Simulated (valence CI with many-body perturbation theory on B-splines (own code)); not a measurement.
# No LXXII: electric-dipole lines

Method: relativistic CI+MBPT: three valence electrons over a frozen Dirac-Fock core [Ar] 3d10, a basis of 11 s, 11 p, 9 d, 7 f, 5 g, 2 h, 1 i functions for each j, with the one-electron correlation potential Σ1, the two-electron term Σ2, the three-electron term Σ3, Breit, model QED; selected CI, second order for the rest (own B-spline code, finite nucleus).

The last digits are not significant, and no measured levels were compared; by estimate large intervals hold to a few tenths of a per cent, small ones and those within an open d or f shell to about a per cent.

Lines 51 to 100 of 280 in falling wavelength, among levels below 15177 × 10³ cm⁻¹, chosen from the strongest by gf and those to the six lowest levels. Wavelengths and rates use the calculated energies. Electric multipoles are in the length gauge, E1 and E2 with the static RPA response of the core. Weak lines are less certain than strong ones. Lines between different terms over intervals too small for the method are left out, as are lines whose strength nearly cancels. The highest levels of a list are the least certain.

Levels are named by their leading jj configuration (3d3/2^4 stands for four electrons in 3d with j = 3/2), which in mixed levels can hold well under half, so a name can repeat and another be missing. Letters in brackets count levels of one name in rising energy.

```tsv
λ vac (nm)	Upper	Lower	A (s⁻¹)	S (a.u.)
6.358	(4p1/2 4p3/2 4d5/2) J=7/2 [a]	(4s 4p3/2 4d5/2) J=9/2	1.02e+11	1.04e-01
6.333	(4p1/2 4p3/2 4d5/2) J=5/2 [b]	(4s 4p3/2 4d5/2) J=7/2 [a]	6.26e+10	4.71e-02
6.320	(4p1/2 4p3/2^2) J=3/2	(4s 4p3/2^2) J=5/2	1.09e+11	5.42e-02
6.317	(4p1/2 4p3/2 4d5/2) J=7/2 [b]	(4s 4p3/2 4d5/2) J=7/2 [a]	3.85e+10	3.83e-02
6.313	(4p1/2^2 4p3/2) J=3/2	(4s 4p1/2 4p3/2) J=5/2	1.46e+11	7.26e-02
6.263	(4p1/2 4p3/2^2) J=5/2	(4s 4p3/2^2) J=5/2	6.87e+10	5.00e-02
6.201	(4p1/2 4p3/2 4d5/2) J=9/2	(4s 4p3/2 4d5/2) J=9/2	6.56e+10	7.72e-02
6.192	(4p1/2 4p3/2 4d3/2) J=5/2 [b]	(4s 4p3/2 4d3/2) J=7/2	1.12e+11	7.87e-02
6.052	(4p1/2 4p3/2 4d3/2) J=3/2 [b]	(4s 4p3/2 4d3/2) J=5/2 [a]	7.11e+10	3.11e-02
6.034	(4p1/2^2 4d3/2) J=3/2	(4s 4p1/2 4d3/2) J=3/2 [a]	4.37e+10	1.90e-02
5.889	(4p1/2^2 4p3/2) J=3/2	(4s 4p1/2 4p3/2) J=3/2 [a]	3.82e+10	1.54e-02
5.580	(4s 4p1/2 4d3/2) J=3/2 [a]	(4s 4p1/2 4p3/2) J=3/2 [b]	4.58e+10	1.57e-02
5.258	(4s 4p1/2 4d3/2) J=5/2	(4s 4p1/2 4p3/2) J=3/2 [b]	1.26e+10	5.41e-03
5.218	(4p1/2 4p3/2 4d3/2) J=5/2 [a]	(4p1/2 4p3/2^2) J=5/2	6.47e+10	2.72e-02
5.165	(4s 4p1/2 4d3/2) J=3/2 [a]	(4s 4p1/2 4p3/2) J=5/2	1.57e+10	4.27e-03
4.978	(4p1/2^2 4d3/2) J=3/2	(4p1/2^2 4p3/2) J=3/2	8.36e+10	2.04e-02
4.888	(4s 4p1/2 4d3/2) J=5/2	(4s 4p1/2 4p3/2) J=5/2	5.77e+10	2.00e-02
4.878	(4s 4p1/2 4d3/2) J=3/2 [a]	(4s 4p1/2 4p3/2) J=3/2 [a]	1.54e+10	3.53e-03
4.836	(4s 4p1/2 4d3/2) J=1/2	(4s 4p1/2 4p3/2) J=3/2 [b]	5.19e+09	5.80e-04
4.758	(4s 4p1/2 4d3/2) J=3/2 [b]	(4s 4p1/2 4p3/2) J=3/2 [b]	1.21e+10	2.57e-03
4.630	(4s 4p1/2 4d3/2) J=5/2	(4s 4p1/2 4p3/2) J=3/2 [a]	1.46e+09	4.29e-04
4.629	(4s^2 4d3/2) J=3/2	(4s^2 4p3/2) J=3/2	3.14e+10	6.15e-03
4.453	(4s 4p1/2 4d3/2) J=3/2 [b]	(4s 4p1/2 4p3/2) J=5/2	8.05e+08	1.40e-04
4.300	(4s 4p1/2 4d3/2) J=1/2	(4s 4p1/2 4p3/2) J=3/2 [a]	1.69e+10	1.33e-03
4.238	(4s 4p1/2 4d3/2) J=3/2 [b]	(4s 4p1/2 4p3/2) J=3/2 [a]	3.40e+10	5.11e-03
4.114	(4s 4p1/2 4f7/2) J=7/2 [b]	(4s 4p1/2 4d5/2) J=5/2 [b]	4.46e+11	1.23e-01
4.113	(4s 4p1/2 4f7/2) J=5/2	(4s 4p1/2 4d5/2) J=3/2	5.57e+11	1.15e-01
4.081	(4s 4p1/2 4f7/2) J=5/2	(4s 4p1/2 4d5/2) J=5/2 [b]	9.27e+10	1.86e-02
4.064	(4s^2 4f7/2) J=7/2	(4s^2 4d5/2) J=5/2	5.73e+11	1.52e-01
4.057	(4p1/2^2 4f7/2) J=7/2	(4p1/2^2 4d5/2) J=5/2	4.21e+11	1.11e-01
4.052	(4s 4p1/2 4f7/2) J=7/2 [a]	(4s 4p1/2 4d5/2) J=5/2 [a]	5.11e+11	1.34e-01
4.043	(4s 4p1/2 4f7/2) J=9/2	(4s 4p1/2 4d5/2) J=7/2	4.23e+11	1.38e-01
3.993	(4s 4p1/2 4f7/2) J=7/2 [b]	(4s 4p1/2 4d5/2) J=7/2	7.05e+10	1.77e-02
3.608	(4s 4p1/2 4d5/2) J=5/2 [a]	(4s 4p1/2 4p3/2) J=3/2 [b]	1.50e+10	2.09e-03
3.557	(4s 4p3/2 4d5/2) J=3/2 [a]	(4s 4p3/2^2) J=3/2	5.04e+11	4.48e-02
3.512	(4s 4p3/2 4d5/2) J=3/2 [a]	(4s 4p3/2^2) J=1/2	1.59e+11	1.36e-02
3.433	(4p1/2 4p3/2 4d5/2) J=3/2 [a]	(4p1/2 4p3/2^2) J=3/2	6.91e+11	5.52e-02
3.430	(4p1/2 4p3/2 4d5/2) J=5/2 [a]	(4p1/2 4p3/2^2) J=5/2	6.51e+11	7.78e-02
3.430	(4s 4p1/2 4d5/2) J=5/2 [a]	(4s 4p1/2 4p3/2) J=5/2	4.21e+10	5.03e-03
3.411	(4s 4p1/2 4d5/2) J=3/2	(4s 4p1/2 4p3/2) J=1/2	1.01e+12	7.89e-02
3.407	(4s 4p1/2 4d5/2) J=5/2 [b]	(4s 4p1/2 4p3/2) J=3/2 [b]	9.75e+11	1.14e-01
3.385	(4s 4p1/2 4d5/2) J=3/2	(4s 4p1/2 4p3/2) J=3/2 [b]	2.98e+11	2.28e-02
3.365	(4p1/2^2 4d5/2) J=5/2	(4p1/2^2 4p3/2) J=3/2	1.08e+12	1.22e-01
3.362	(4p1/2 4p3/2 4d5/2) J=3/2 [b]	(4p1/2 4p3/2^2) J=1/2	1.12e+12	8.37e-02
3.359	(4p1/2 4p3/2 4d5/2) J=1/2	(4p1/2 4p3/2^2) J=1/2	1.42e+12	5.33e-02
3.353	(4s 4p3/2 4d5/2) J=5/2 [a]	(4s 4p3/2^2) J=5/2	1.01e+12	1.12e-01
3.349	(4s 4p3/2 4d5/2) J=1/2	(4s 4p3/2^2) J=1/2	1.53e+12	5.67e-02
3.348	(4s 4p1/2 4f5/2) J=5/2 [b]	(4s 4p1/2 4d3/2) J=3/2 [b]	6.33e+11	7.03e-02
3.341	(4s 4p1/2 4f5/2) J=3/2	(4s 4p1/2 4d3/2) J=3/2 [b]	2.04e+11	1.50e-02
3.334	(4s 4p3/2 4d5/2) J=3/2 [b]	(4s 4p3/2^2) J=3/2	2.09e+11	1.53e-02
```

Timing: the calculation behind this took 2 min (wall time) on one thread of Arm Neoverse V1. The host was shared with other jobs, which can slow a run.
